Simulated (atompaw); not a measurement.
## PBE PAW (atompaw) dataset for tungsten (W), non-relativistic all-electron reference.

The input file (atompaw 4.2.0.5):

```
W 74
GGA-PBE loggrid 2001 logderivrange -5 5 251
6 6 5 4 0 0
6 0 1.5
6 1 0
5 2 4
0 0 0
c
c
c
c
c
v
c
c
c
c
v
c
c
v
v
3
3.00 2.30 2.75 2.25
y
1.6
n
y
0.2
n
y
3.4
n
y
-2.15
n
custom polynom vanderbiltortho besselshape
bessel
3.00
2.40
3.00
3.00
1.85
1.85
0.70
0.70
PWSCFOUT
UPFDX 0.0125d0 UPFXMIN -7.d0 UPFZMESH 74.d0
END
```

Command:

```bash
atompaw < W.input > W.log
```

Resulting log (summary file):

```
Completed calculations for W (AE)

 Exchange-correlation type: GGA, Perdew-Burke-Ernzerhof

 Radial integration grid is logarithmic
 r0 =   9.2376146E-05 h =   6.8358348E-03   n =      2001 rmax =   8.0000000E+01

 Non-relativistic calculation

 AEatom converged in  32 iterations
   nz     =  74.00
   delta  =       2.399962122723E-14

 All Electron Orbital energies:
  n  l      occupancy      energy
  1  0      2.0000000E+00 -4.6858541E+03
  2  0      2.0000000E+00 -7.7041549E+02
  3  0      2.0000000E+00 -1.7609555E+02
  4  0      2.0000000E+00 -3.5472122E+01
  5  0      2.0000000E+00 -5.0298565E+00
  6  0      1.5000000E+00 -5.6075983E-01
  2  1      6.0000000E+00 -7.3847199E+02
  3  1      6.0000000E+00 -1.6129221E+02
  4  1      6.0000000E+00 -2.9286571E+01
  5  1      6.0000000E+00 -3.2461597E+00
  6  1      0.0000000E+00 -2.9157043E-01
  3  2      1.0000000E+01 -1.3369802E+02
  4  2      1.0000000E+01 -1.8017908E+01
  5  2      4.0000000E+00 -6.7149715E-01
  4  3      1.4000000E+01 -3.3291464E+00

 Total energy
   Total                    :   -30582.10960803955095

 ---
 Completed calculations for W (SC)

 Exchange-correlation type: GGA, Perdew-Burke-Ernzerhof

 Radial integration grid is logarithmic
 r0 =   9.2376146E-05 h =   6.8358348E-03   n =      2001 rmax =   8.0000000E+01

 Non-relativistic calculation

 SCatom converged in   4 iterations
   nz     =  74.00
   delta  =       1.008359443471E-17

 Valence Electron Orbital energies:
  n  l      occupancy      energy
   6  0      1.5000000E+00 -5.6075983E-01
   6  1      0.0000000E+00 -2.9157043E-01
   5  2      4.0000000E+00 -6.7149714E-01
   4  3      1.4000000E+01 -3.3291464E+00

 Total energy
   Total                    :   -30582.10960798127780
   Valence                  :     -983.42767090088410

 PAW parameters:
       lmax =            3
         rc =    3.0065594024247702
        irc =         1521
   rc_shape =    2.3029465825078974
    rc_vloc =    2.7508987094793875
    rc_core =    2.2561979879152894
   Vloc: truncated form - Vps(r)=A.sin(qr)/r for r<rc
   Projector type: polynomial pseudization + Vanderbilt ortho.
   Bessel compensation charge shape zeroed at   2.3029E+00

 Number of basis functions     8
 No.   n  nodes  l      Energy         Cp coeff         Occ
  1    6    5    0   -0.5607598E+00 -0.3581871E+01  0.1500000E+01
  2  999    6    0    0.1600000E+01 -0.2998982E+00  0.0000000E+00
  3    6    4    1   -0.2915704E+00 -0.5024125E+05  0.0000000E+00
  4  999    5    1    0.2000000E+00 -0.6506490E+04  0.0000000E+00
  5    5    2    2   -0.6714971E+00 -0.1515818E+01  0.4000000E+01
  6  999    3    2    0.3400000E+01 -0.3159976E+00  0.0000000E+00
  7    4    0    3   -0.3329146E+01 -0.2069976E+00  0.1400000E+02
  8  999    1    3   -0.2150000E+01 -0.4490082E+02  0.0000000E+00

 Eigenvalues of overlap operator (in the basis of projectors):
    1        1.87001771E-02
    2        6.21736610E-01
    3        1.20019331E+00
    4        1.67024633E+00
    5        2.13406261E+00
    6        4.72471619E+00
    7        2.02153466E+02
    8        4.27017943E+04

 Orbital leakage outside PAW augmentation regions
   orb  is_core?  %out_of_sphere
   1 0    T           0.00
   2 0    T           0.00
   3 0    T          -0.00
   4 0    T           0.00
   5 0    T           0.06
   6 0    F          58.41
   2 1    T           0.00
   3 1    T           0.00
   4 1    T           0.00
   5 1    T           0.32
   6 1    F          81.05
   3 2    T          -0.00
   4 2    T           0.00
   5 2    F          11.00
   4 3    F           0.00

 Summary of PAW energies
   Total valence energy     :   -983.42767623810062
   Smooth energy            :    430.43935409853259
   One center               :  -1413.86703033663321
   Smooth kinetic           :    426.39997321076652
   Vloc energy              :     24.03996177214984
   Smooth exch-corr         :    -29.16358040362998
   One-center xc            :   -583.92447365026396
```

Note: ghost state, extra bound levels that the all-electron valence spectrum of the same l lacks: p at -65.5 eV. A true bound ghost makes a file unfit for plane-wave use.

The run took about 1 s on one core of a shared server CPU.
